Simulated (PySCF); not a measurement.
**Two-component Hartree-Fock for Pu⁸⁶⁺ (plutonium, charge +86)**

Start: [He] 2s2 2p4; 2p1/2 filled at m_j = -1/2, +1/2; 2p3/2 filled at m_j = +1/2, +3/2. Calculated with PySCF 2.14 in an even-tempered Gaussian basis (16 s from 86 bohr⁻², ratio 2.4; 14 p from 110 bohr⁻², ratio 2.4; 5 d from 370 bohr⁻², ratio 2.6; 4 f from 550 bohr⁻², ratio 2.6): generalised Hartree-Fock with the X2C-1e Hamiltonian and a Gaussian nucleus; one run each with spin-orbit coupling (SO) switched off, then screened by Boettger's factors.

```tsv
spinor shell	electrons	ε, spin-free (eV)	ε, screened SO (eV)	weight of nominal j (screened SO)	rms radius, screened SO (bohr)
1s1/2	2	-132788.3	-132655.4	1.000	0.0147
2s1/2	2	-32485.9	-32446.7	1.000	0.0586
2p1/2	2	-28604.8	-31878.2	1.000	0.0488
2p3/2	2	-28604.8	-27432.9	1.000	0.0579
```

| quantity | spin-free | screened SO |
| --- | --- | --- |
| E (hartree) | -16971.99012 | -17131.44169 |
| M_J | 2 | 2 |
| ⟨J²⟩ | 6.000 | 6.000 |
| ⟨L²⟩ | 2.000 | 3.365 |
| ⟨S²⟩ | 2.000 | 1.397 |

Each row is a mean over spinors that exchange with the open shell spreads.

Breit and QED terms are absent; they matter most for the inner s and p1/2 levels.

Densities and radii are taken from the X2C orbitals without a picture-change correction, which distorts them close to the nucleus.

Without spin-orbit coupling the j labels of p, d and f shells carry no meaning; the spin-free column gives the mean over the occupied spinors of each nl shell.

Time and hardware: of two timed runs behind this, the shorter took 4.7 s of wall time and the longer 11 s, on one thread of Arm Neoverse N1. The hosts were shared with other jobs, which can slow a run. Work shared with other runs, such as the integrals, isn't counted.
